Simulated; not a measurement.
Reaction (ligand exchange at the Si–S bond): `BC[SiH2]S[SiH3]` + `CO[Si](O)(O)O` → `CO[Si](O)(O)O[SiH3]` + `BC[SiH2]S`

Isolated molecules relaxed with PBE0-D4/def2-TZVP; ΔE leaves out vibrations. CBS: MP2 limit from def2 TZ/QZ plus the TZ coupled-cluster correction, frozen cores. DFT in def2-TZVPP. One conformer a species, not always the lowest.

| species | PBE energy (Eh) |
| --- | --- |
| `BC[SiH2]S[SiH3]` | -1045.04469 |
| `CO[Si](O)(O)O` | -631.94727 |
| `CO[Si](O)(O)O[SiH3]` | -922.53000 |
| `BC[SiH2]S` | -754.47582 |

Question: Work out ΔE.

Answer: ΔE = (-922.53000) + (-754.47582) − (-1045.04469) − (-631.94727) = -0.01386 Eh = -36.4 kJ/mol. CCSD(T)/CBS gives -48.1 kJ/mol.

Largest T1 diagnostic among the species: 0.012.

From PBE to PBE0 (25 % exact exchange), in def2-TZVPP and without D4, ΔE moves by −4.7 kJ/mol. In def2-TZVPP, CCSD(T) changes the Hartree–Fock value by +34.9 kJ/mol (the triples alone add +6.3 kJ/mol) and MP2 changes it by +40.9 kJ/mol. The D4 term adds +10.3 kJ/mol with B3LYP and +5.0 kJ/mol with PBE0; it sums over pairs of atoms, weighted by their polarisabilities, and B3LYP, whose exchange is more repulsive, gets the larger term.

B3LYP here is the variant with VWN-RPA as its local correlation; programs differ in this.

Wall-clock times of runs on species here: CCSD(T)/def2-TZVPP single point (4 runs), 11 s to 17 min each. They ran on 2 to 4 threads of various AMD EPYC and Arm Neoverse processors, plus one NVIDIA H100 GPU for one of the runs. Shared hosts and GPUs; development build.
